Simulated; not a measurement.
Reaction (ligand exchange at a B–F bond): `CB(F)C[SiH3]` + PH₃ → `CB(P)C[SiH3]` + H–F

Program: an electronic-structure code. Geometries: PBE0-D4/def2-TZVP. ΔE: electronic, gas phase. CCSD(T)/CBS adds triple-zeta CCSD(T) − MP2 to the extrapolated MP2 energy (def2 sets, frozen cores). This one scheme is used for every species. DFT in def2-TZVPP. Each species was taken in one conformer, which may not be the lowest.

| level | ΔE (kJ/mol) |
| --- | --- |
| B97M-V | 135.4 |
| CCSD(T)/def2-TZVPP | 128.2 |

What does CCSD(T)/CBS give? (An estimate is asked.)

The program gave: +121.1 kJ/mol. The listed levels differ from it by 14.3, 7.1 kJ/mol.

Largest T1 diagnostic among the species: 0.013.

Leaving LDA and LC-ωPBE aside and taking each functional with its dispersion term where it has one, the values, not all of them listed here, spread over 30.8 kJ/mol, from revPBE-D4 to CAM-B3LYP-D4. LDA lies −3.3 kJ/mol from PBE without D4. In def2-TZVPP, CCSD(T) changes the Hartree–Fock value by −33.0 kJ/mol (the triples alone add −5.3 kJ/mol) and MP2 changes it by −40.2 kJ/mol.

CCSD(T)/CBS has its own doubt, a few kJ/mol and more with outer-core shells, so smaller differences from it don't rank the levels.

Wall-clock times of runs on species here (2 to 15 atoms): revPBE-D4/def2-TZVPP single point (4 runs), 0.15 to 3.5 s each; PBE0-D4/def2-TZVP vibrational analysis (4 runs), 1.2 s to 4.5 min each. They ran on 2 to 4 threads of Arm Neoverse V2 or Intel Xeon 6975P-C (where recorded). Some hosts were shared, and the program was a development build.
